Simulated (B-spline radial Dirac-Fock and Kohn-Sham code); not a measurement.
Level of theory: Dirac-Fock energy differences between relaxed states, corrected for Breit and QED terms; a radial B-spline solver. Free atoms and ions in their tabulated ground configurations, energies from the vacuum level.

Q: Order these levels by binding energy, lowest first.
A. Fr⁷⁺ 5p3/2
B. Re⁷⁺ 4f5/2
C. Co⁵⁺ 3p3/2
D. Ho 4d3/2
E. Rh⁶⁺ 4s
F. Am 5d5/2

A: F (116.6 eV), B (151.8 eV), C (162.5 eV), D (177.1 eV), E (188.5 eV), A (236.0 eV).

Values without a named source are computed, but for edge energies of neutral atoms, which are taken from tables.
